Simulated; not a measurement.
`C=C[SiH2]I` + HBr → `C=C[SiH2]Br` + HI at 600 K and 1 bar (ligand exchange at the Si–I bond).

Calculated with an electronic-structure code (gas phase, PBE0-D4/def2-TZVP geometries, no zero-point term in ΔE). CBS: MP2 limit from def2 TZ/QZ plus the TZ coupled-cluster correction, frozen cores. Elements past krypton have def2 core potentials. For Br, I outer-core shells are correlated without core-valence functions, which leaves a few kJ/mol of doubt a bond. Scalar relativity is left out up to krypton. One conformer a species, not always the lowest.

| species | CCSD(T)/CBS energy (Eh) | H − E (kJ/mol) | S (J/(mol·K)) |
| --- | --- | --- | --- |
| `C=C[SiH2]I` | -665.64962 | 211.2 | 418.0 |
| HBr | -2573.91920 | 33.5 | 219.1 |
| `C=C[SiH2]Br` | -2941.53535 | 211.6 | 409.0 |
| HI | -298.03592 | 31.6 | 227.0 |

H − E and S are ideal-gas, rigid-rotor, harmonic terms from PBE0-D4/def2-TZVP, for one conformer and one mirror image of each species. 1 Eh = 2625.50 kJ/mol, R = 8.31446 J/(mol·K).

Problem. By hand: ΔE, ΔH, ΔS and ΔG.

Solution. ΔE = (-2941.53535) + (-298.03592) − (-665.64962) − (-2573.91920) = -0.00245 Eh = -6.4 kJ/mol. Δ(H − E) = 211.6 + 31.6 − 211.2 − 33.5 = -1.5, so ΔH = -7.9 kJ/mol. ΔS = 409.0 + 227.0 − 418.0 − 219.1 = -1.1 J/(mol·K). ΔG = -7.9 − 600 × (-1.1)/1000 = -7.2 kJ/mol.

Problem. By hand: the equilibrium constant, and the temperature at which ΔG would vanish if ΔH and ΔS stayed fixed.

Solution. log₁₀ K = −ΔG/(RT ln 10) = 0.6. ΔG = 0 at ΔH/ΔS = 7182 K, far beyond where these terms or the molecules hold.

The number of gas molecules stays the same, so ΔS is small and ΔH decides. A doubt of 5 kJ/mol in ΔE shifts log₁₀ K by 0.4 here. Other conformers and mirror images would add mixing entropy, several J/(mol·K) or more a flexible species. These are equilibria of isolated gas molecules and say nothing of rates. Largest T1 diagnostic: 0.010 (customary marks: 0.02 for closed shells, 0.045 for open ones).

Wall-clock times of runs on species here (2 to 9 atoms): PBE0-D4/def2-TZVP relaxation (4 runs), 2 to 30 s each; PBE0-D4/def2-TZVP vibrational analysis (4 runs), 3.5 s to 1.8 min each. They ran on 2 to 4 threads of various AMD EPYC, Arm Neoverse and Intel Xeon processors (where recorded). Some hosts were shared with other jobs. The program was a development build.
